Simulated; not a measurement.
The numbers below are computed, except where a source is named.
Problem. Valence configurations of the polonium ion Po+. Code: a radial shooting solver on a logarithmic mesh with Libxc functionals. Model: scalar-relativistic Kohn-Sham, PBE, spin-polarised, spherical densities, point nucleus; open shells are filled with parallel spins first (spin-orbit coupling, left out, can overturn this in heavy ions). Order these by energy: [Hg] 6p3; [Xe] 4f13 5d10 6p6; [Xe] 4f14 5d9 6s2 6p4; [Xe] 4f14 5d10 6s1 6p4; [Xe] 4f14 5d9 6p6; [Xe] 4f14 5d9.5 6s2 6p3.5; [Xe] 4f14 5d10 6s0.5 6p4.5; [Xe] 4f12 5d9.5 6s2 6p5.5; [Xe] 4f14 5d10 6p5; [Xe] 4f13.5 5d10 6s2 6p3.5.

Solution. From the lowest, in eV above it: [Hg] 6p3 0.000; [Xe] 4f14 5d10 6s1 6p4 12.235; [Xe] 4f14 5d9.5 6s2 6p3.5 15.203; [Xe] 4f14 5d10 6s0.5 6p4.5 19.257; [Xe] 4f14 5d10 6p5 26.003; [Xe] 4f14 5d9 6s2 6p4 31.096; [Xe] 4f14 5d9 6p6 58.182; [Xe] 4f13.5 5d10 6s2 6p3.5 87.220; [Xe] 4f13 5d10 6p6 206.45; [Xe] 4f12 5d9.5 6s2 6p5.5 397.39. NIST lists [Hg] 6p3 as the ground configuration; this level of theory agrees among the configurations tried. The energies are those of spherical high-spin densities, not of single terms.

Run times: 10 timed runs behind this took 0.4 to 0.44 s of wall time each (median 0.43 s), on one thread (processor not recorded).
